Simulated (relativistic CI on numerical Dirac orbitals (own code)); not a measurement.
**Slater and spin-orbit integrals, Rg⁷⁵⁺**

Computed by Dirac-Coulomb-Breit CI, orbitals from a KLI potential per configuration, a model potential for QED, unscaled Slater integrals (own radial code, finite nucleus).

Slater integrals F^k, G^k are unscaled and averaged over j, outside the closed core [Ar] 3d10; ζ comes from projecting the Hamiltonian with its Breit term on Σ l·s of the shell.

- 4s2 4p5 4d: ζ(4p) = 4.7433e+06, F^2(4p,4d) = 422110, G^1(4p,4d) = 512680, G^3(4p,4d) = 328970, ζ(4d) = 509220 cm⁻¹; <r>(4p) = 0.2309, <r^2>(4p) = 0.06097, <r>(4d) = 0.2327, <r^2>(4d) = 0.06215 (bohr units).
- 4s2 4p5 4f: ζ(4p) = 4.736e+06, F^2(4p,4f) = 437480, G^2(4p,4f) = 324190, G^4(4p,4f) = 243380, ζ(4f) = 115690 cm⁻¹; <r>(4p) = 0.231, <r^2>(4p) = 0.06102, <r>(4f) = 0.2113, <r^2>(4f) = 0.05012 (bohr units).
- 4s 4p6 4d: G^2(4s,4d) = 423140, ζ(4d) = 510600 cm⁻¹; <r>(4s) = 0.2156, <r^2>(4s) = 0.05266, <r>(4d) = 0.2327, <r^2>(4d) = 0.06214 (bohr units).

Averages of the first 10 configurations, taken without configuration mixing, which lowers the lowest level and can move excited configurations by several eV; other configurations of the list can lie among them:

```
Configuration  Parity  States  Average energy above the lowest level (eV)
      4s2 4p6    even       1                                         0.2
   4s2 4p5 4d     odd      60                                       692.4
   4s2 4p5 4f    even      84                                      1130.4
    4s 4p6 4d    even      20                                      1517.9
    4s 4p6 4f     odd      28                                      1956.0
   4s2 4p5 5s     odd      12                                      2197.4
      4p6 4d2    even      45                                      3044.5
      4p5 4d3     odd     720                                      3731.8
   4p5 4d2 4f    even    3780                                      4161.4
   4p5 4d2 5s     odd     540                                      5240.3
```

The calculation behind this took 1.3 s on one thread of Intel Xeon Platinum 8375C (Ice Lake). The host was shared with other jobs, which can slow a run.
